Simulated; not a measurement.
Species: Cf17+. Configuration: [Hg] 5f1. Calculated with a radial shooting solver on a logarithmic mesh with Libxc functionals: scalar-relativistic Kohn-Sham, LDA (Slater exchange, VWN5 correlation), spin-polarised, spherical densities, finite nucleus; open shells are filled with parallel spins first (spin-orbit coupling, left out, can overturn this in heavy ions); Fermi nuclear charge, rms radius 5.84 fm (estimated from 0.836 A^(1/3) + 0.57 fm).

Normalised radial functions P(r) = r R(r), r in bohr:

```
   r/bohr * 6s up, o 5f up, + 6p up (the largest magnitude, 1.23, reaches the edge; | marks zero, & curves that meet)
 0.002422                             &   *
 0.002797                             &   *
 0.003205                             o+  *
 0.003701                             o+  *
 0.004274                             o+  *
 0.004897                             o+  *
 0.005656                             o+  *
 0.006479                             o + *
 0.007483                             o +*
 0.008642                             o +*
 0.009901                             o *+
  0.01143                             o* +
  0.01321                             &   +
  0.01513                            *o   +
  0.01747                           * o    +
  0.02018                          *  o    +
  0.02312                         *   o     +
   0.0267                        *    o     +
  0.03059                       *     o     +
  0.03533                       *     o    +
   0.0408                        *    |o  +
  0.04674                          *  |o+
  0.05398                            *+ o
  0.06234                           + | &
  0.07142                        +    |  o *
  0.08249                      +      |    o *
   0.0945                     +       |     o *
   0.1091                      +      |       &
    0.126                        +    |    *    o
   0.1444                           + |*          o
   0.1668                        *    |  +          o
   0.1926                    *        |      +       o
   0.2207                  *          |         +    o
   0.2548                   *         |          +  o
   0.2943                         *   |       + o
   0.3372                             | +* o
   0.3894                       +   o |          *
   0.4461                 +  o        |               *
   0.5152             o+              |              *
    0.595       o        +            |        *
   0.6817   o                  +     *|
   0.7873  o             *            |   +
   0.9093    o *                      |              +
    1.042  *    o                     |                     +
    1.203    *       o                |                        +
    1.389          *       o          |                      +
    1.592                *     o      |                +
    1.838                      *   o  |          +
    2.106                          * o|     +
    2.432                            &| +
    2.809                             &+
    3.218                             &
    3.717                             &
```

6s up: eigenvalue -342.62 eV, 5 radial nodes at r = 0.0137, 0.0571, 0.147, 0.320, 0.670 bohr, <r> = 1.09 bohr, 90 % of the charge inside 1.51 bohr. 5f up: eigenvalue -312.44 eV, 1 radial node at r = 0.377 bohr, <r> = 0.852 bohr, 90 % of the charge inside 1.25 bohr. 6p up (empty): eigenvalue -291.18 eV, 4 radial nodes at r = 0.0546, 0.154, 0.349, 0.750 bohr, <r> = 1.22 bohr, 90 % of the charge inside 1.69 bohr.

The calculation behind this took 0.32 s on one thread (processor not recorded).
